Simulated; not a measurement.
Question: Isoelectronic series with 8 electrons, all held in the configuration [He] 2s2 2p4, which need not be the ground one along the series. Method: scalar-relativistic Kohn-Sham, BLYP, spin-polarised, spherical densities, finite nucleus; open shells are filled with parallel spins first (spin-orbit coupling, left out, can overturn this in heavy ions); Fermi nuclear charge, rms radius of each element as measured or else 0.836 A^(1/3) + 0.57 fm; computed with a radial shooting solver on a logarithmic mesh with Libxc functionals. Total energies (hartree) and mean radii <r> (bohr) (* marks an orbital that is empty in some or all of the ions):

ion,E (hartree),3p up*,3s down*,3s up*,2p down,2p up,2s down,2s up
Sr30+,-2361.05317,0.3835,0.4013,0.3996,0.1436,0.1431,0.1662,0.1658
Tc35+,-3069.39089,0.3314,0.3470,0.3457,0.1248,0.1245,0.1444,0.1441
Cd40+,-3877.84979,0.2914,0.3049,0.3039,0.1102,0.1100,0.1273,0.1271
I45+,-4790.08097,0.2597,0.2713,0.2705,0.09858,0.09835,0.1135,0.1133
Ce50+,-5810.4059,0.2339,0.2438,0.2430,0.08901,0.08882,0.1021,0.1020
Eu55+,-6943.9079,0.2125,0.2207,0.2201,0.08101,0.08086,0.09249,0.09236
Er60+,-8196.6703,0.1944,0.2011,0.2005,0.07422,0.07409,0.08423,0.08412
Ta65+,-9575.8861,0.1789,0.1841,0.1836,0.06837,0.06826,0.07704,0.07694
Bi75+,-12749.7495,0.1537,0.1561,0.1557,0.05880,0.05872,0.06503,0.06497
Ra80+,-14566.8909,0.1433,0.1443,0.1440,0.05482,0.05475,0.05994,0.05988
Np85+,-16557.6369,0.1341,0.1337,0.1334,0.05126,0.05120,0.05529,0.05524
Cf90+,-18740.1793,0.1257,0.1240,0.1237,0.04805,0.04800,0.05102,0.05098
Lr95+,-21138.3636,0.1182,0.1150,0.1147,0.04514,0.04509,0.04706,0.04703
Hs100+,-23783.7345,0.1114,0.1067,0.1064,0.04249,0.04245,0.04335,0.04332

Estimate the row of Pt70+.

Answer: E (hartree) -11090.1509; 3p up* 0.1655; 3s down* 0.1693; 3s up* 0.1688; 2p down 0.06328; 2p up 0.06319; 2s down 0.07069; 2s up 0.07062.

Time and hardware: 15 timed runs behind this took 0.08 to 0.09 s of wall time each (median 0.08 s), on one thread (processor not recorded).
